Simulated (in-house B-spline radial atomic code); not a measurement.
Orbital energies and mean radii along the 48-electron series, configuration [Kr] 4d10 4f2. The effective charge is n√(-2ε), a non-relativistic measure. Computed with an all-electron radial atomic-structure program (B-spline basis): non-relativistic Hartree-Fock, average of the configuration, point nuclei.

For ions that NIST doesn't list, the configuration is carried over from the isoelectronic series.

This level leaves out relativity, spin-orbit splitting included, which matters for heavy ions.

| ion | Z | energy of 4d (Eh) | mean radius of 4d (bohr) | energy of 3p (Eh) | mean radius of 3p (bohr) | energy of 2p (Eh) | mean radius of 2p (bohr) | effective charge of 4d |
| --- | --- | --- | --- | --- | --- | --- | --- | --- |
| Fl66+ | 114 | -181.12 | 0.24248 | -407.34 | 0.12551 | -1165.67 | 0.046279 | 76.131 |
| Mc67+ | 115 | ? | ? | ? | ? | ? | ? | ? |
| Lv68+ | 116 | -190.91 | 0.23694 | -426.62 | 0.12306 | -1214.07 | 0.045441 | 78.16 |
| Ts69+ | 117 | ? | ? | ? | ? | ? | ? | ? |
| Og70+ | 118 | -200.94 | 0.23165 | -446.34 | 0.12069 | -1263.48 | 0.044633 | 80.188 |

**Question.** Fill in the row of Mc67+.

**Answer.** energy of 4d (Eh): -185.98; mean radius of 4d (bohr): 0.23968; energy of 3p (Eh): -416.92; mean radius of 3p (bohr): 0.12427; energy of 2p (Eh): -1189.74; mean radius of 2p (bohr): 0.045856; effective charge of 4d: 77.146.

**Question.** Fill in the row of Ts69+.

**Answer.** energy of 4d (Eh): -195.89; mean radius of 4d (bohr): 0.23427; energy of 3p (Eh): -436.42; mean radius of 3p (bohr): 0.12186; energy of 2p (Eh): -1238.65; mean radius of 2p (bohr): 0.045033; effective charge of 4d: 79.174.

**Question.** How does the screening of 4d change?

**Answer.** Z less the effective charge goes from 37.87 at Z = 114 to 37.81 at Z = 118.

Time and hardware: 5 timed runs behind this took 0.08 to 0.09 s of wall time each (median 0.08 s), on one thread (processor not recorded).
